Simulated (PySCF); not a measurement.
Isomers of C5H12O3Si, mass 148.056 u with the commonest isotopes. Method: PBE0/pcSseg-1 in PySCF (dipole) on a GFN2-xTB geometry, gas phase. One conformer each, none proved a minimum here; rigid rotors.

Task: Order these by radius of gyration √(Σ m r²/M), largest first.
A. `[CH3:1][O:2][CH2:3][SiH2:4][CH2:5][C:6](=[O:7])[O:8][CH3:9]` with C1–O2–C3–Si4 -68°, O2–C3–Si4–C5 -159°, C3–Si4–C5–C6 -59°, Si4–C5–C6–O7 -90°, C5–C6–O8–C9 -177°
B. `[CH3:1][C@@H:2]1[O:3][CH2:4][O:5][SiH2:6][C@@H:7]([CH3:8])[O:9]1` with C1–C2–O3–C4 179°, C2–O3–C4–O5 90°, O3–C4–O5–Si6 -51°, C4–O5–Si6–C7 30°
C. `[CH3:1][CH2:2][O:3][CH2:4][C@H:5]1[O:6][CH2:7][SiH2:8][O:9]1` with C1–C2–O3–C4 180°, C2–O3–C4–C5 -170°, O3–C4–C5–O6 -67°, C4–C5–O6–C7 83°, C5–O6–C7–Si8 25°, O6–C7–Si8–O9 -5°, C7–Si8–O9–C5 -15°

Result: A (2.444 Å), C (2.102 Å), B (2.021 Å).

Task: Order these by rotational constant B, largest first.
A. `[CH3:1][O:2][CH2:3][SiH2:4][CH2:5][C:6](=[O:7])[O:8][CH3:9]` with C1–O2–C3–Si4 -68°, O2–C3–Si4–C5 -159°, C3–Si4–C5–C6 -59°, Si4–C5–C6–O7 -90°, C5–C6–O8–C9 -177°
B. `[CH3:1][C@@H:2]1[O:3][CH2:4][O:5][SiH2:6][C@@H:7]([CH3:8])[O:9]1` with C1–C2–O3–C4 179°, C2–O3–C4–O5 90°, O3–C4–O5–Si6 -51°, C4–O5–Si6–C7 30°
C. `[CH3:1][CH2:2][O:3][CH2:4][C@H:5]1[O:6][CH2:7][SiH2:8][O:9]1` with C1–C2–O3–C4 180°, C2–O3–C4–C5 -170°, O3–C4–C5–O6 -67°, C4–C5–O6–C7 83°, C5–O6–C7–Si8 25°, O6–C7–Si8–O9 -5°, C7–Si8–O9–C5 -15°

Result: B (1502 MHz), C (1004 MHz), A (710.1 MHz).

Task: Order these by dipole moment, smallest first.
A. `[CH3:1][CH2:2][O:3][CH2:4][C@H:5]1[O:6][CH2:7][SiH2:8][O:9]1` with C1–C2–O3–C4 180°, C2–O3–C4–C5 -170°, O3–C4–C5–O6 -67°, C4–C5–O6–C7 83°, C5–O6–C7–Si8 25°, O6–C7–Si8–O9 -5°, C7–Si8–O9–C5 -15°
B. `[CH3:1][C@@H:2]1[O:3][CH2:4][O:5][SiH2:6][C@@H:7]([CH3:8])[O:9]1` with C1–C2–O3–C4 179°, C2–O3–C4–O5 90°, O3–C4–O5–Si6 -51°, C4–O5–Si6–C7 30°
C. `[CH3:1][O:2][CH2:3][SiH2:4][CH2:5][C:6](=[O:7])[O:8][CH3:9]` with C1–O2–C3–Si4 -68°, O2–C3–Si4–C5 -159°, C3–Si4–C5–C6 -59°, Si4–C5–C6–O7 -90°, C5–C6–O8–C9 -177°

Result: C (1.04 D), B (1.29 D), A (2.32 D).

| SMILES | point group | Ia (u·Å²) | Ib (u·Å²) | Ic (u·Å²) | κ | μa (D) | μb (D) | μc (D) |
| --- | --- | --- | --- | --- | --- | --- | --- | --- |
| C[C@@H]1OCO[SiH2][C@@H](C)O1 | C1 | 297.76 | 336.51 | 575.49 | 0.52 | 0.93 | 0.89 | 0.07 |
| COC[SiH2]CC(=O)OC | C1 | 228.66 | 711.74 | 828.80 | -0.87 | 0.20 | 0.92 | 0.45 |
| CCOC[C@H]1OC[SiH2]O1 | C1 | 230.45 | 503.46 | 574.39 | -0.81 | 2.29 | 0.25 | 0.26 |

Cost: 3 timed runs behind this (PBE0/pcSseg-1 NMR shielding; inputs of 21 atoms) took 39 to 53 s of wall time each, on one thread of Arm Neoverse V1. The hosts were shared with other jobs, which can slow a run.
